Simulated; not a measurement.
Reactions of C2H6BNO, SMILES `BOC(=C)N`.

Calculated with an electronic-structure code (gas phase, PBE0-D4/def2-TZVP geometries, no zero-point term in ΔE). CCSD(T)/CBS is the MP2 limit (def2-TZVPP, def2-QZVPP) plus CCSD(T) − MP2 in def2-TZVPP, frozen cores. This one scheme is used for every species, atoms too. DFT in def2-TZVPP. Open shells (•) are unrestricted, without spin–orbit coupling. Spin–orbit coupling would lower the free atoms: a little for B, C, O. For As, Ge outer-core shells are correlated without core-valence functions, so the limit isn't a true one: a few kJ/mol of doubt a bond, and 10 to 20 or more in all where bonds break to atoms. Scalar relativity is left out up to krypton. Each species was taken in one conformer, which may not be the lowest. Close contacts that the SMILES don't draw, and that count in the energies: O···B 1.81 Å in `BC(O)(F)Cl`.

```csv
reaction,ωB97X-V (kJ/mol),r2SCAN-D4 (kJ/mol),CCSD/CBS(def2) (kJ/mol),PBE0-D4 (kJ/mol),CCSD(T)/CBS(def2) (kJ/mol)
`BOC(=C)N` + `O[SiH2]S[SiH3]` → `BO[SiH2]S[SiH3]` + `C=C(N)O`,-13,-9,-11,-10,-9
`BOC(=C)N` → `BNC(C)=O`,-99,-92,-91,-92,-90
`BOC(=C)N` + `[SiH3]C[AsH2]` → `B[AsH]C[SiH3]` + `C=C(N)O`,101,99,100,96,99
`BOC(=C)N` + `[CH3][Al]([CH3])[NH2]` → `B[NH][Al]([CH3])[CH3]` + `C=C(N)O`,-10,-8,-7,-11,-6
`BOC(=C)N` → `CC1OB1N`,-121,-118,-116,-121,-115
`BOC(=C)N` + SiH₄ → `BOC(=C)[SiH3]` + NH₃,-24,-21,-34,-22,-36
`BOC(=C)N` + `OC(F)Cl` → `BC(O)(F)Cl` + `C=C(N)O`,150,150,158,150,155
`BOC(=C)N` → B• + 2 C• + 6 H• + N• + O•,4379,4390,4286,4401,4358
`BOC(=C)N` + H₂ → `BOC=C` + NH₃,-57,-49,-69,-53,-65
`BOC(=C)N` + `[OH][GeH3]` → `C=C(N)[O][GeH3]` + `BO`,-23,-19,-21,-20,-21
```

Largest T1 diagnostic: 0.015, for `BNC(C)=O`.

Wall times of runs on species here (2 to 14 atoms): PBE0-D4/def2-TZVPP single point (20 runs), 0.05 to 6 s each; wB97X-V/def2-TZVPP single point (20 runs), 0.15 to 15 s each; PBE0-D4/def2-TZVP relaxation (20 runs), 0.15 s to 2.7 min each; CCSD(T)/def2-TZVPP single point (20 runs), 0.1 s to 7.1 min each. They ran on 2 to 4 threads of various AMD EPYC, Arm Neoverse and Intel Xeon processors (where recorded). Some hosts were shared with other jobs. The program was a development build.
